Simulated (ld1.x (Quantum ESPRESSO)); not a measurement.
# plutonium: ultrasoft pseudisation with BLYP, non-relativistic reference atom.

plutonium, ultrasoft, made with ld1.x (Quantum ESPRESSO) 7.5 (BLYP, non-relativistic). Core [Xe] 4f14 5d10, reference 5f6 6s2 6p6 6d0 7s0 7p0 (charge +2). Waves: 6s (bound): rcut 2.10, rcutus 2.65 bohr; 7s (bound, empty): rcut 2.10, rcutus 2.65 bohr; 6p (bound): rcut 2.40, rcutus 2.95 bohr; 7p (bound, empty): rcut 2.40, rcutus 2.95 bohr; 6d (bound, empty): rcut 3.30, rcutus 4.15 bohr; 6d channel at 2.1 Ry: rcut 3.30, rcutus 4.15 bohr; 5f (bound): rcut 1.45, rcutus 1.55 bohr; 5f channel at -0.95 Ry: rcut 1.45, rcutus 1.55 bohr. Local part: all-electron potential smoothed inside 3.20 bohr (lloc = -1). Core correction: Bessel-smoothed model core, default radius (core density twice the valence density). Augmentation charge: built from norm-conserving waves at rcut, not smoothed further.

All-electron outer shells of the reference configuration (BLYP, non-relativistic, ld1.x):

```tsv
shell	level (eV)	outermost node (bohr)	outermost maximum (bohr)
5p	-213.89	0.42	0.72
5d	-122.72	0.42	0.76
6s	-46.97	0.86	1.50
6p	-32.86	0.90	1.64
5f	-20.20	0.41	0.95
6d	-13.75	1.02	2.24
7s	-12.49	1.96	3.65
7p	-9.40	2.23	4.24
```

Question: Does the generator finish with these settings?

Answer: Yes, a potential is produced.

Question: Is the overlap operator S = 1 + Σ q|β⟩⟨β| positive definite (Bessel basis up to 400 Ry)?

Answer: Yes: its lowest eigenvalue is 0.11 (s channel).

Test run stopped at test 1 of 7 (negative rho).

An occupied level of the Bessel-basis test differs from the generator's by 0.77 Ry, so cutoffs and ghosts were not judged.

Run time: the calculation behind this took 1.1 s (wall time) on one thread (processor not recorded).
